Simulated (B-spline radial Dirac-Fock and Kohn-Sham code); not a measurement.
# Photoabsorption cross section of Bh⁷⁺ by shell

System: Bh⁷⁺, [Rn] 5f14 (predicted ground configuration).

Level of theory: Dirac-Hartree-Slater photoionisation with all multipoles and Dirac-Fock thresholds; a radial B-spline solver.

Computed thresholds (eV): K 168934.4, L1 33876.4, L2 32831.2, L3 24548.6, M1 9105.8, M2 8621.9, M3 6626.3, M4 5891.3, M5 5534.4, N1 2635.1, N2 2405.0, N3 1843.0, N4 1487.2, N5 1392.0, N6 923.0, N7 896.3, O1 728.6, O2 628.1, O3 476.3, O4 328.6, O5 306.2, O6 133.7, O7 129.7, P1 196.3, P2 159.4, P3 127.7.

```tsv
photon energy (eV)	total (b)	K (%)	L (%)	M (%)	N (%)	O (%)	P (%)
248	840500	–	–	–	–	70.0	30.0
274	409500	–	–	–	–	49.9	50.1
398	761900	–	–	–	–	86.4	13.6
800	917500	–	–	–	–	96.0	4.0
1000	4.171e+06	–	–	–	83.0	16.3	0.6
2000	1.354e+06	–	–	–	83.0	16.2	0.7
3990	297100	–	–	–	81.3	17.6	1.1
4310	248000	–	–	–	81.1	17.8	1.2
9251.7	145300	–	–	73.0	21.3	5.2	0.5
19700	21800	–	–	72.8	21.0	5.5	0.8
100000	1260	–	74.2	18.7	5.3	1.5	0.3
150000	438.2	–	74.3	18.6	5.3	1.5	0.3
```
